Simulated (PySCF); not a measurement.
Computed structure and properties of [WO3(CN)]−

System: [WO3(CN)]− (singlet); start: template (C3v). Method: PySCF 2.14.0, RKS PBE, W def2-SVP with ECP60, O def2-SVP, C def2-SVP, N def2-SVP; non-relativistic Hamiltonian with scalar-relativistic core potentials where named; density fitting; no spin-orbit coupling.

Input of the relaxation:

```python
mol = gto.M(atom='''
W      0.10205    -0.10205     0.10205
O      0.97365     0.76955     0.97365
O     -0.76955    -0.97365     0.97365
O      0.97365    -0.97365    -0.76955
C     -1.08265     1.08265    -1.08265
N     -1.75815     1.75815    -1.75815''',
    basis={'W': 'def2-SVP', 'O': 'def2-SVP', 'C': 'def2-SVP', 'N': 'def2-SVP'},
    ecp={'W': 'def2-SVP'},
    charge=-1, spin=0)
mf = dft.RKS(mol, xc='PBE')
mf.grids.atom_grid = (50, 194)
mf = mf.density_fit()  # fitting sets: W def2-universal-JKFIT, O def2-universal-JKFIT, C def2-universal-JKFIT, N def2-universal-JKFIT
mf.conv_tol = 1e-08; mf.max_cycle = 55
mf.kernel(dm0)  # dm0: converged density of the start geometry
# quasi-Newton relaxation in Cartesian coordinates to a largest gradient under 0.00045 Eh/bohr, steps kept in the point group
```

Run from Python with OMP_NUM_THREADS=2; the lines above give its settings. Where DIIS fails, smearing, a level shift and second-order steps follow.
It took 63 s on 2 threads of Intel(R) Xeon(R) Processor @ 2.70GHz (shared host), from the converged density of the start.

Course of the relaxation:

| step | energy above end (eV) | largest force component within the symmetry (eV/Å) |
| --- | --- | --- |
| 0 | 7.8016 | 14.724 |
| 1 | 0.4914 | 2.857 |
| 2 | 0.0635 | 1.366 |
| 3 | 0.0130 | 0.964 |
| 4 | 0.0004 | 0.047 |
| 5 | 0.0002 | 0.025 |
| 6 | 0.0000 | 0.007 |
| 7 | 0.0000 | 0.006 |

Relaxed geometry (C3v):

```xyz
6

W     0.1094   -0.1094    0.1094
O     1.1105    0.9385    1.1105
O    -0.9385   -1.1105    1.1105
O     1.1105   -1.1105   -0.9385
C    -1.1364    1.1364   -1.1364
N    -1.8165    1.8165   -1.8165
```

```
   contact      Å
 W1–O2 (O)  1.761
 W1–O3 (O)  1.761
 W1–O4 (O)  1.761
W1–C5 (CN)  2.158
```

On the finer grid (75, 302):

```json
{
 "HOMO": "-2.06 eV",
 "LUMO": "1.85 eV",
 "Dipole about the centre of mass": "0.99 D",
 "Set of Mulliken populations of W1 outside the core potential": "s 2.48, p 6.45, d 4.12, f 0.18",
 "D3(BJ) dispersion energy (not in the energies)": "-0.147 eV"
}
```

| atom | Mulliken (e) | Löwdin (e) | spin (e) |
| --- | --- | --- | --- |
| W1 | 0.76 | -0.03 | 0.00 |
| O2 | -0.41 | -0.23 | 0.00 |
| O3 | -0.41 | -0.23 | 0.00 |
| O4 | -0.41 | -0.23 | 0.00 |
| C5 | -0.36 | -0.19 | 0.00 |
| N6 | -0.16 | -0.10 | 0.00 |

On the grid (50, 194), as all that follows. Harmonic modes: a minimum; lowest 114 cm⁻¹ (negative: unstable), highest 2193 cm⁻¹, zero-point energy 0.435 eV.

Rigid scan of O along the line from its metal:

| distance to O2 (Å) | energy (eV) |
| --- | --- |
| 1.46 | 3.476 |
| 1.56 | 1.274 |
| 1.66 | 0.263 |
| 1.76 | 0.000 |
| 1.86 | 0.189 |
| 1.96 | 0.644 |
| 2.06 | 1.241 |
| 2.21 | 2.242 |

Taking off one CN (charge -1, singlet; the rest: singlet) in vacuum, both parts rigid, costs 5.50 eV; the small basis without counterpoise inflates it.

Rigid scan of CN along the line from its metal:

```
distance to C5 (Å)  energy (eV)
              1.86        0.920
              1.96        0.351
              2.06        0.075
              2.16        0.000
              2.26        0.057
              2.36        0.201
              2.56        0.626
              2.86        1.357
              3.26        2.215
              3.76        2.977
```

One start shape was tried, so this needn't be the lowest isomer.
